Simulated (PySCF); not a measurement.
Isomers of C5H8N2, one GFN2-xTB conformer each. Single-point energies are computed at PBE0/pcSseg-1 (PySCF, gas phase, no added dispersion term), electronic only.

Question: Rank them by PBE0/pcSseg-1 energy, lowest first (kJ/mol).
A. 1,4-dimethylimidazole (`Cc1cn(C)cn1`)
B. `[CH2:1]=[CH:2][N:3]1[CH2:4][CH2:5][CH:6]=[N:7]1` with C1–C2–N3–C4 0°
C. `[CH2:1]=[CH:2][C:3]([CH:4]=[CH2:5])=[N:6][NH2:7]` with C1–C2–C3–C4 -138°, C2–C3–C4–C5 8°, C3–N6–N7–H 19° and 158°
D. `[CH2:1]=[CH:2]/[C:3]([CH3:4])=[N:5]/[N:6]=[CH2:7]` with C1–C2–C3–C4 -4°, C3–N5–N6–C7 104°
E. `[CH3:1][CH2:2][n:3]1[cH:4][cH:5][cH:6][n:7]1` with C1–C2–N3–C4 85° (1-ethylpyrazole)
F. `[CH3:1][CH2:2][n:3]1[cH:4][cH:5][n:6][cH:7]1` with C1–C2–N3–C4 -84°
G. `[CH3:1]/[N:2]=[CH:3]\[C:4]#[C:5][CH2:6][NH2:7]` with C5–C6–N7–H 60° and -59°
H. `[CH2:1]=[CH:2]/[CH:3]=[N:4]/[N:5]=[CH:6]/[CH3:7]` with C1–C2–C3–N4 -178°, C3–N4–N5–C6 -99°
I. `[CH2:1]=[CH:2][C@@H:3]1[CH:4]=[N:5][NH:6][CH2:7]1` with C1–C2–C3–C4 -119°, C2–C3–C4–N5 -125°, C4–N5–N6–C7 11°, N5–N6–C7–C3 -13°, C2–C3–C7–N6 129°
J. `[H]/[N:1]=[CH:2]\[C@H:3]1[CH:4]=[N:5][CH2:6][CH2:7]1` with N1–C2–C3–C4 105°

Answer: A (0.0), F (11.0), E (47.2), J (117.8), B (163.8), I (192.1), H (232.1), C (235.4), D (241.6), G (268.8).

As drawn, the lowest has an aromatic ring, which the highest lacks; the highest has a C≡C bond, a C=N bond and an N–H bond, which the lowest lacks. Neighbours about 10 kJ/mol apart or less (C=C/C=N/N=C/C and C=CC(C=C)=NN; C=CC(C=C)=NN and C=C/C(C)=N/N=C) can change places with a better method, another conformer or zero-point energy. GFN2-xTB itself gives, in the same order: 0.0, 9.1, 54.1, 160.2, 157.0, 214.0, 248.2, 317.9, 251.3, 309.9. Both levels put the same isomer lowest; measured from each level's own lowest isomer, the values differ by up to 82.5 kJ/mol (C=CC(C=C)=NN: 317.9 against 235.4).

Which frontier levels, dipoles and rotational constants go with these structures?

```tsv
SMILES	HOMO (eV, PBE0/pcSseg-1)	LUMO (eV)	dipole (D)	A, B, C (MHz)
Cc1cn(C)cn1	-6.28	0.79	3.84	7335, 2041, 1629
CCn1ccnc1	-6.55	0.70	4.27	6923, 1991, 1751
CCn1cccn1	-7.05	0.58	2.35	6830, 2044, 1785
[H]/N=C\[C@H]1C=NCC1	-7.34	-0.71	2.30	6409, 1904, 1632
C=CN1CCC=N1	-5.50	0.01	2.53	6996, 2081, 1637
C=C[C@@H]1C=NNC1	-6.10	-0.19	2.24	7059, 1844, 1583
C=C/C=N/N=C/C	-6.45	-1.03	1.74	21005, 918.6, 905.1
C=CC(C=C)=NN	-6.09	-0.96	2.24	4084, 2163, 1454
C=C/C(C)=N/N=C	-6.46	-1.02	1.82	7601, 1455, 1273
C/N=C\C#CCN	-7.14	-1.12	1.36	7599, 1053, 994.1
```

As an exercise, what shares would exp(−E/RT) give at 500 K from these electronic energies alone (no entropy, no degeneracies)?

RT = 4.157 kJ/mol: Cc1cn(C)cn1 93.4 %, CCn1ccnc1 6.6 %, CCn1cccn1 under 0.1 %, [H]/N=C\[C@H]1C=NCC1 under 0.1 %, C=CN1CCC=N1 under 0.1 %, C=C[C@@H]1C=NNC1 under 0.1 %, C=C/C=N/N=C/C under 0.1 %, C=CC(C=C)=NN under 0.1 %, C=C/C(C)=N/N=C under 0.1 %, C/N=C\C#CCN under 0.1 %.

Cost: 10 timed runs behind this (PBE0/pcSseg-1 NMR shielding; inputs of 15 atoms) took 16 to 24 s of wall time each (median 17 s), on one thread of various Arm Neoverse and Intel Xeon processors (where recorded). Some hosts were shared, so the times are rough.
